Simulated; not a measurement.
Correlation energies from several functionals, in hartree. Species: Th4+ [Rn]; C3+ [He] 2s1; Lr101+ [He]; Os3+ [Xe] 4f14 5d5; Ce4+ [Xe]. All-electron calculation, non-relativistic Kohn-Sham, exchange-only PBE, spin-polarised, spherical densities, point nucleus. Program: a radial shooting solver on a logarithmic mesh with Libxc functionals. Every spin shell is full or empty, so the densities are truly spherical. Functionals are evaluated on that one density, not self-consistently.

| functional | Th4+ | C3+ | Lr101+ | Os3+ | Ce4+ |
|---|---|---|---|---|---|
| PW92 | -9.2438 | -0.20308 | -0.34099 | -7.6521 | -5.4011 |
| VWN5 | -9.2802 | -0.20407 | -0.34143 | -7.6845 | -5.4240 |
| PZ | -9.2553 | -0.20225 | -0.34305 | -7.6516 | -5.4021 |
| Wigner | -4.6797 | -0.11268 | -0.11248 | -3.8656 | -2.9143 |
| PBE | -5.4526 | -0.056236 | -0.048125 | -4.4689 | -3.0227 |
| PBEsol | -6.0957 | -0.072594 | -0.063115 | -5.0064 | -3.4145 |
| LYP | -4.7580 | -0.071310 | -0.050882 | -3.9615 | -2.8305 |
| P86 | -6.1291 | -0.061224 | -0.32588 | -5.0171 | -3.4316 |
| AM05 | -8.7283 | -0.17770 | -0.29691 | -7.2095 | -5.0442 |
| SCAN | -5.4763 | -0.054693 | -0.046089 | -4.5027 | -3.0143 |
| B95 | -6.8350 | -0.073049 | -0.12296 | -5.5489 | -3.7459 |

Timing: 5 timed runs behind this needed 0.13 to 0.61 s of wall time each (median 0.42 s), on one thread (processor not recorded).
